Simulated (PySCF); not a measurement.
Identify the compound

Molecular formula: C$_{5}$H$_{12}$OSi$_{2}$. Simulated spectra:

1H NMR (300 MHz, computed): δ 9.90 (s, 1H), 6.92 (m, 1H), 6.89 (m, 1H), 4.40 (m, 1H), 3.88 (m, 1H), 3.74 (m, 1H), 0.56 (m, 3H), 0.22 (d, 3H).

13C{1H} NMR (computed): δ 204.4, 161.8, 152.1, -7.6, -8.7.

Theoretical values (PySCF 2.14): shielding tensors at PBE0/pcSseg-1 (GIAO), structure optimised with GFN2-xTB. Rapidly exchanging positions averaged, no relativistic terms, gas phase, single conformer.

Shifts are taken against calculated references (same method and geometry level): 1H (σref 31.72), 13C (σref 186.93) vs TMS.

Which of these isomers gave the spectra?
A. C=C(C=O)[Si@H](C)[SiH2]C
B. C[SiH2][C@@H]1CC(=O)[C@@H]1[SiH3]
C. CC#C[SiH2][SiH2]OCC

Results:

A. 

- Rings plus π bonds: 2 (no ring in the answer).
- 5 carbon signals for 5 carbons: no two carbons are equivalent.
- Carbon types of the structure: 1 × C, 1 × CH, 1 × CH2, 2 × CH3, leaving 3 H on heteroatoms.
- δC 204.4: aldehyde carbonyl carbon; the double bond to the heteroatom, with no lone-pair donor beside it, deshields it most.
- δC 161.8: α carbon of a C=C–C=O unit; as expected for a trigonal carbon in a double bond.
- δC 152.1: β carbon of a C=C–C=O unit; conjugation with the carbonyl draws π density from the β position.
- δH 9.90: hydrogen on an aldehyde carbonyl carbon; the formyl region, downfield of aromatic protons.
- δH 0.56, 0.22: hydrogen on a methyl carbon bonded to Si; an electropositive neighbour shields it, as in TMS itself.

The others: CC#C[SiH2][SiH2]OCC would give 5 signals for carbon-bound and other non-exchanging H, not 8; C[SiH2][C@@H]1CC(=O)[C@@H]1[SiH3] has carbons computed at 213.1, 49.7, 48.6, 11.1, -7.7, with a different DEPT pattern.

Shifts are as computed. Against solution values, carbons near 30 ppm lie about +3 ppm off and those near 130 ppm about +5 ppm. Of 1211 compounds with measured shifts, 218 miss one by over three times the rms of a fit or turn the order of signals round; such compounds aren't used in these exercises. Multiplicities follow the n + 1 count of equivalent neighbours, as no J values were calculated; m marks all less simple cases, F and P coupling included.

Run times: 3 timed runs behind this (PBE0/pcSseg-1 NMR shielding; inputs of 20 atoms) needed 25 s to 3.1 min of wall time each, on one thread of various AMD EPYC, Arm Neoverse and Intel Xeon processors. The hosts were shared, so the times are rough.
